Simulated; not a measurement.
Consider the substitution at a C–O bond: `BC(F)OC#C` + HBr → `BC(F)Br` + `C#CO`.

Calculated with an electronic-structure code (gas phase, PBE0-D4/def2-TZVP geometries, no zero-point term in ΔE). CBS: MP2 limit from def2 TZ/QZ plus the TZ coupled-cluster correction, frozen cores. This one scheme is used for every species. For Br outer-core shells are correlated without core-valence functions, which leaves a few kJ/mol of doubt a bond. Scalar relativity is left out up to krypton. One conformer a species, not always the lowest. Close contacts that the SMILES don't draw, and that count in the energies: Br···B 2.28 Å in `BC(F)Br`.

`BC(F)OC#C`:

```xyz
10

B     0.154    1.939   -0.239
C     0.264    0.556    0.530
F     1.364    0.457    1.332
O     0.417   -0.350   -0.567
C    -0.130   -1.521   -0.440
C    -0.635   -2.605   -0.363
H     1.155    2.499   -0.555
H    -0.924    2.355   -0.529
H    -0.599    0.244    1.124
H    -1.065   -3.574   -0.293
```

HBr:

```xyz
2

Br    0.617   -0.247   -0.251
H    -0.617    0.247    0.251
```

`BC(F)Br`:

Cartesian coordinates in Å:
```
B 0.721 0.029 -0.485
C -0.687 0.211 0.131
F -1.738 -0.466 -0.329
Br 0.306 -0.887 1.557
H 1.529 0.881 -0.290
H 0.884 -0.864 -1.255
H -1.015 1.096 0.671
```

`C#CO`:

```xyz
5

C     0.120    0.096   -1.102
C    -0.103    0.120    0.074
O    -0.390    0.208    1.341
H     0.321    0.069   -2.145
H     0.053   -0.493    1.832
```

```tsv
species	CCSD(T)/def2-TZVPP energy (Eh)
`BC(F)OC#C`	-316.02638
HBr	-2573.30857
`BC(F)Br`	-2737.04151
`C#CO`	-152.30790
```

Work out ΔE.

ΔE = (-2737.04151) + (-152.30790) − (-316.02638) − (-2573.30857) = -0.01446 Eh = -38.0 kJ/mol. CCSD(T)/CBS gives -41.3 kJ/mol.

Largest T1 diagnostic among the species: 0.013.

In def2-TZVPP, CCSD(T) changes the Hartree–Fock value by −34.6 kJ/mol (the triples alone add −7.0 kJ/mol) and MP2 changes it by −41.9 kJ/mol. From PBE to PBE0 (25 % exact exchange), in def2-TZVPP and without D4, ΔE moves by +8.6 kJ/mol.

Wall-clock times of runs on species here (2 to 10 atoms): PBE0-D4/def2-TZVPP single point (4 runs), 0.45 to 3.5 s each; PBE0-D4/def2-TZVP vibrational analysis (3 runs), 3.5 s to 2 min each; PBE0-D4/def2-TZVP relaxation (4 runs), 2.5 to 85 s each; CCSD(T)/def2-TZVPP single point (4 runs), 0.89 s to 2.7 min each. They ran on 2 to 4 threads of various AMD EPYC and Arm Neoverse processors. The hosts were shared with other jobs. The program was a development build.
